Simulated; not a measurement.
H2FNSi, SMILES `N[Si]F` (charge 0, multiplicity 1).

Cartesian coordinates (Å):
```xyz
5

N     -0.5914    -0.0744     0.0040
Si     0.9457    -0.7041     0.3762
F      1.8473     0.5360    -0.1534
H     -0.7614     0.8256    -0.4226
H     -1.4403    -0.5831     0.1959
```
Charge 0, spin multiplicity 1.

Q: Give the natural occupations of the active orbitals, the CASSCF energy and the corrected energy for frozen-core SC-NEVPT2@CASSCF(2e,2o)/cc-pVTZ // PBE0-D3(BJ)/def2-TZVP.

A: 
```
Item                        Value
-------------------  ------------
natural occupations    1.93, 0.07
CASSCF energy        -444.1492 Ha
corrected energy     -444.6937 Ha
```
